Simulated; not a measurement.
Reactions of CH6NSSb, SMILES `[NH2][SbH][CH2]S`.

Gas-phase electronic energies from the program, PBE0-D4/def2-TZVP geometries. CCSD(T)/CBS is the MP2 limit (def2-TZVPP, def2-QZVPP) plus CCSD(T) − MP2 in def2-TZVPP, frozen cores. This one scheme is used for every species, atoms too. For atomizations the MP2-based limit and the directly extrapolated one differ by several kJ/mol either way, and by 10 to 25 for some Ge, Se and Sn compounds, so smaller differences from it don't rank the levels. DFT in def2-TZVPP. No spin–orbit coupling; open shells (•) take unrestricted orbitals. Spin–orbit coupling would lower the free atoms: a little for C, S. Elements past krypton have def2 core potentials. For Ge, Sb outer-core shells are correlated without core-valence functions, so the limit isn't a true one: a few kJ/mol of doubt a bond, and 10 to 20 or more in all where bonds break to atoms. Scalar relativity is left out up to krypton. Each species was taken in one conformer, which may not be the lowest.

```json
{"reaction": "`[NH2][SbH][CH2]S` + NH₃ → `[NH2][SbH][NH2]` + CH₃SH", "B2PLYP (kJ/mol)": "-12"}
{"reaction": "`[NH2][SbH][CH2]S` + CH₃OH → `[NH2][SbH][CH2]O` + CH₃SH", "B2PLYP (kJ/mol)": "10"}
{"reaction": "`[NH2][SbH][CH2]S` + `[NH2][GeH3]` → `SC[NH][GeH3]` + `[NH2][SbH2]`", "B2PLYP (kJ/mol)": "46"}
{"reaction": "`[NH2][SbH][CH2]S` + CH₄ → `[CH3][SbH][CH2]S` + NH₃", "B2PLYP (kJ/mol)": "15"}
{"reaction": "`[NH2][SbH][CH2]S` + H₂O → `[NH2][SbH][OH]` + CH₃SH", "B2PLYP (kJ/mol)": "-45"}
{"reaction": "`[NH2][SbH][CH2]S` + H₂O → `[NH2][SbH][CH2]O` + H₂S", "B2PLYP (kJ/mol)": "50"}
{"reaction": "`[NH2][SbH][CH2]S` + H₂ → `S[CH2][SbH2]` + NH₃", "B2PLYP (kJ/mol)": "-34"}
{"reaction": "`[NH2][SbH][CH2]S` → `[CH2]` (triplet) + `[NH2][SbH][SH]`", "B2PLYP (kJ/mol)": "336"}
{"reaction": "`[NH2][SbH][CH2]S` + CH₃OH → `C[O][SbH][NH2]` + CH₃SH", "B2PLYP (kJ/mol)": "-49"}
{"reaction": "`[NH2][SbH][CH2]S` → C• + 6 H• + N• + S• + Sb•", "B2PLYP (kJ/mol)": "3018"}
```

(1) Give the CCSD(T)/CBS values in the same order. (Estimate.)

Largest T1 diagnostic: 0.014, for `[NH2][SbH][OH]`.

Answers

(1) The calculation gave: -4, 13, 53, 9, -32, 60, -29, 350, -41, 3075 kJ/mol.

Wall times of runs on species here (2 to 11 atoms): PBE0-D4/def2-TZVPP single point (19 runs), 0.05 to 3.4 s each; CCSD(T)/def2-QZVPP single point (8 runs), 0.15 to 87 s each; PBE0-D4/def2-TZVP relaxation (19 runs), 0.15 to 47 s each; MP2/def2-QZVPP single point (11 runs), 8 to 21 s each; CCSD(T)/def2-TZVPP single point (19 runs), 0.1 s to 3.2 min each; PBE0-D4/def2-TZVP vibrational analysis (15 runs), 0.15 s to 2.7 min each. They ran on 2 to 4 threads of various AMD EPYC, Arm Neoverse and Intel Xeon processors (where recorded). Some hosts were shared, so the times are rough. The program was a development build.
